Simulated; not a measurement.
Question: Method: scalar-relativistic Kohn-Sham, LDA (Slater exchange, Perdew-Wang correlation), spin-unpolarised, spherical densities, finite nucleus; Fermi nuclear charge, rms radius of each element as measured or else 0.836 A^(1/3) + 0.57 fm; computed with a radial shooting solver on a logarithmic mesh with Libxc functionals. Response by self-consistent Sternheimer equations with the Hartree and adiabatic LDA kernel, the relativistic mass of each level held fixed and spin-orbit coupling left out. For heavy and open-shell atoms this level of theory can miss by tens of per cent. Rank Bk3+, Pd3+, V+, Cl, Pa, Ta2+ (NIST ground configurations) by static dipole polarisability, largest first.

Answer: Pa 156.9, V+ 20.95, Cl 15.87, Ta2+ 15.19, Bk3+ 8.165, Pd3+ 4.536 bohr^3.

Cost: 6 timed runs behind this took 0.24 to 3.8 s of wall time each (median 0.87 s), on one thread (processor not recorded).
